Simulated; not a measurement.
HF₂ (SMILES F.[F-]), charge -1, singlet, geometry from GFN2-xTB (a gas-phase anion, which may not be bound at this level). Base run: HF/def2-SVP.

The program was given this input:
Input:
```yaml
crystal:
  periodic: [false, false, false]
  atoms:
    - {symbol: F, position_ang: [-0.00000000, -0.00000000, -1.14069843]}
    - {symbol: H, position_ang: [0.00000000, 0.00000000, 0.00000000]}
    - {symbol: F, position_ang: [0.00000000, 0.00000000, 1.14069843]}
basis:
  gaussian:
    orbitals: def2-SVP
hamiltonian:
  xc: hf
total_charge: -1
```

Variants of this job, named by their change:

| change | basis functions | E (Eh) |
|---|---|---|
| base | 33 | -199.30120 |
| basis = 6-31G | 20 | -199.42969 |
| basis = pcseg-0 | 20 | [?] |
| basis = def2-SV(P) | [?] | [?] |
| basis = 6-31G* | 32 | -199.44588 |
| basis = pc-1 | 33 | -199.43049 |
| basis = 6-31G** | 35 | -199.45285 |
| basis = 6-311++G** | [?] | [?] |
| basis = aug-pcseg-1 | 55 | -199.45218 |
| basis = 6-311+G(2d,p) | 60 | -199.56665 |
| basis = pc-2 | [?] | [?] |
| basis = def2-QZVP | 144 | -199.59300 |
| basis = def2-QZVPP | 144 | -199.59300 |

Question: Complete the blanks.

Answer: 
- basis = pcseg-0, E (Eh): -198.86718
- basis = def2-SV(P), basis functions: 30
- basis = def2-SV(P), E (Eh): -199.28943
- basis = 6-311++G**, basis functions: 51
- basis = 6-311++G**, E (Eh): -199.56454
- basis = pc-2, basis functions: 74
- basis = pc-2, E (Eh): -199.57972

Totals compare only among sets that treat the same electrons; sets with core potentials leave the core out.

A gas-phase anion may not be bound at this level; its values then depend on the basis.
